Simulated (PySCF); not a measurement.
**Finite-field polarisability of S (sulfur, neutral)**

[Ne] 3s2 3p4, high-spin 3P determinant. Calculation: PySCF 2.14, in ANO-RCC-VTZP (5s4p2d1f, 34 functions); the spin-free X2C one-electron Hamiltonian (Gaussian nucleus). Frozen: [Ne]. Energy changes in a uniform field (μhartree):

| axis | F (au) | HF | MP2 | CCSD | CCSD(T) |
| --- | --- | --- | --- | --- | --- |
| x | 0.0036 | -99.189 | -98.788 | -98.356 | -98.366 |
| x | 0.0072 | -396.792 | -395.190 | -393.463 | -393.502 |
| y | 0.0034 | -100.303 | -100.773 | -100.751 | -100.958 |
| y | 0.0068 | -401.274 | -403.156 | -403.065 | -403.894 |

By symmetry the remaining axis equals x.

Task: Derive α along x at CCSD(T) from the two fields.

Result: With ΔE = −αF²/2 − γF⁴/24, α = −(16 ΔE(F) − ΔE(2F))/(6F²) = 15.18 bohr³.

Task: And the mean polarisability at each level?

Result: The components xx, yy, zz at CCSD(T) are 15.18, 17.47, 15.18, the third axis being equal by symmetry to one of the two computed. Means: HF 15.99, MP2 15.97, CCSD 15.93, CCSD(T) 15.94 bohr³. Reference: 19.4 ± 0.1 bohr³ (recommended; Schwerdtfeger and Nagle, table of static dipole polarizabilities (2023 update)).

CCSD(T) lies more than 5 % below the reference, which points to too few diffuse and polarisation functions.

The basis has no added diffuse functions, which lowers α.

Timing: the PySCF run behind this needed 3.1 s of wall time on one thread of Arm Neoverse V1. The host was shared with other jobs. Work shared with other runs, such as the integrals, isn't counted.
